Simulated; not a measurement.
Species: Os II. Configuration: [Xe] 4f14 5d6 6s1. All-electron calculation, scalar-relativistic Kohn-Sham, PBEsol, spin-polarised, spherical densities, finite nucleus; open shells are filled with parallel spins first (spin-orbit coupling, left out, can overturn this in heavy ions); Fermi nuclear charge, rms radius 5.4126 fm. Program: a radial shooting solver on a logarithmic mesh with Libxc functionals.

Unscreened Slater integrals over Kohn-Sham orbitals (hartree). They are taken over the spin-up orbitals.

F0(6s,6s): 0.33166
F0(6s,5d): 0.38504
G2(6s,5d): 0.10598
F0(6s,5p): 0.41116
G1(6s,5p): 0.031977
F0(6s,4f): 0.43530
G3(6s,4f): 0.012606
F0(5d,5d): 0.51980
F2(5d,5d): 0.26576
F4(5d,5d): 0.17410
F0(5d,5p): 0.60769
F2(5d,5p): 0.29035
G1(5d,5p): 0.34201
G3(5d,5p): 0.21031
F0(5d,4f): 0.68054
F2(5d,4f): 0.15042
F4(5d,4f): 0.069181
G1(5d,4f): 0.052551
G3(5d,4f): 0.047298
G5(5d,4f): 0.037251
F0(5p,5p): 0.76708
F2(5p,5p): 0.41290
F0(5p,4f): 0.94323
F2(5p,4f): 0.29588
G2(5p,4f): 0.12224
G4(5p,4f): 0.10056
F0(4f,4f): 1.6475
F2(4f,4f): 0.80522
F4(4f,4f): 0.50990
F6(4f,4f): 0.36821

Derived for the open shells (J is the average intra-shell exchange parameter used in DFT+U). 5d: Racah B = F2/49 - 5 F4/441 = 0.003450 hartree, C = 35 F4/441 = 0.01382 hartree, C/B = 4.01, F4/F2 = 0.655, J = (F2 + F4)/14 = 0.03142 hartree.

Run time: the run behind this took 0.38 s on one thread (processor not recorded).
